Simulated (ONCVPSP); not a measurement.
## Which change was made? (U, ONCV)

```json
{
  "Element": "U (Z = 92)",
  "Generator": "ONCVPSP 4.0.1",
  "Type": "optimised norm-conserving Vanderbilt (ONCV)",
  "Functional": "PBE",
  "Relativity": "scalar-relativistic",
  "Frozen core": "[Xe] 4f14 5d10",
  "Valence charge": "14",
  "Reference configuration": "5f3 6s2 6p6 6d1 7s1 (charge +1)",
  "Partial waves": "6s+7s: rc 2.80 bohr, ncon 4, nbas 7, qcut 3.3 1/bohr, 2 projectors; 6p: rc 2.75 bohr, ncon 5, nbas 9, qcut 4.3 1/bohr, 1 projector; 6d: rc 4.00 bohr, ncon 3, nbas 7, qcut 3.5 1/bohr, 1 projector; 5f: rc 2.00 bohr, ncon 4, nbas 8, qcut 9.2 1/bohr, 1 projector",
  "Local potential": "polynomial inside 1.50 bohr (lpopt 5, dvloc0 3 Ha)",
  "Core correction": "none"
}
```

Cutoffs, loose and tight: the cutoffs (Ha) at which the residual kinetic energy of the hardest occupied pseudo-wave falls to 1 and 0.1 mHa per electron. They do not see the model core or the augmentation charge, which bear on the density cutoff. Test errors are all-electron minus pseudo excitation energies from the reference, over the configurations 5f3 6s2 6p6 6d1 7s2; 5f3 6s2 6p6 6d1 7s0; 5f3 6s2 6p6 6d0 7s0; 5f3 6s2 6p6 6d0 7s2 7p1; variants that change the core or the reference have their own tests.

The base gives: outcome: generated; cutoff, loose: 31 Ha; cutoff, tight: 35 Ha; bound ghosts: none; GHOST(+) flags above zero: s; largest test error (meV): +166.

(1) After one change the result is: outcome: generated; cutoff, loose: 31 Ha; cutoff, tight: 35 Ha; bound ghosts: none; GHOST(+) flags above zero: s; largest test error (meV): +108. Which change was it?
A. core [Rn], valence charge 6; reference 5f3 6d1 7s1.75 7p0.25; waves now 7s: rc 3.25 bohr, ncon 3, nbas 7, qcut 1.7 1/bohr, 3 projectors, debl 2.9 Ha; 7p: rc 3.25 bohr, ncon 4, nbas 9, qcut 2.3 1/bohr, 2 projectors, debl 0.7 Ha; 6d: rc 3.30 bohr, ncon 4, nbas 8, qcut 3.9 1/bohr, 2 projectors, debl 1.9 Ha; 5f: rc 1.45 bohr, ncon 4, nbas 8, qcut 10.1 1/bohr, 2 projectors, debl 1.2 Ha; local potential polynomial inside 1.00 bohr (lpopt 3, dvloc0 -1 Ha)
B. d: rc 5.6
C. local potential polynomial inside 1.50 bohr (lpopt 5, dvloc0 6 Ha)
D. reference 5f4 6s2 6p6 7s2; wave 6d: rc 4.00 bohr, ncon 3, nbas 7, qcut 3.5 1/bohr, 1 projector becomes d scattering state at 0.02 Ha: rc 4.00 bohr, ncon 3, nbas 7, qcut 3.5 1/bohr, 1 projector
E. s: qcut 2.1; p: qcut 2.8; d: qcut 2.3; f: qcut 6

## Answers

(1) C. The others give: reference 5f4 6s2 6p6 7s2; wave 6d: rc 4.00 bohr, ncon 3, nbas 7, qcut 3.5 1/bohr, 1 projector becomes d scattering state at 0.02 Ha: rc 4.00 bohr, ncon 3, nbas 7, qcut 3.5 1/bohr, 1 projector → outcome: generated, projector energies reset by the program; cutoff, loose: 31 Ha; cutoff, tight: 35 Ha; bound ghosts: none; GHOST(+) flags above zero: s; largest test error (meV): 4 of 4 tests not solved or not reliable | d: rc 5.6 → outcome: generated; cutoff, loose: 31 Ha; cutoff, tight: 35 Ha; bound ghosts: none; GHOST(+) flags above zero: s, d; largest test error (meV): +220 | core [Rn], valence charge 6; reference 5f3 6d1 7s1.75 7p0.25; waves now 7s: rc 3.25 bohr, ncon 3, nbas 7, qcut 1.7 1/bohr, 3 projectors, debl 2.9 Ha; 7p: rc 3.25 bohr, ncon 4, nbas 9, qcut 2.3 1/bohr, 2 projectors, debl 0.7 Ha; 6d: rc 3.30 bohr, ncon 4, nbas 8, qcut 3.9 1/bohr, 2 projectors, debl 1.9 Ha; 5f: rc 1.45 bohr, ncon 4, nbas 8, qcut 10.1 1/bohr, 2 projectors, debl 1.2 Ha; local potential polynomial inside 1.00 bohr (lpopt 3, dvloc0 -1 Ha) → outcome: failed: optimize: ERROR ps0norm > uunorm, code will stop | s: qcut 2.1; p: qcut 2.8; d: qcut 2.3; f: qcut 6 → outcome: generated; cutoff, loose: 62 Ha; cutoff, tight: 72 Ha; bound ghosts: none; GHOST(+) flags above zero: s, d; largest test error (meV): +210.

Run times: 6 timed runs behind this (1 unconverged or failed) lasted 1.3 to 4.2 s of wall time each (median 4.1 s), on one thread (processor not recorded).
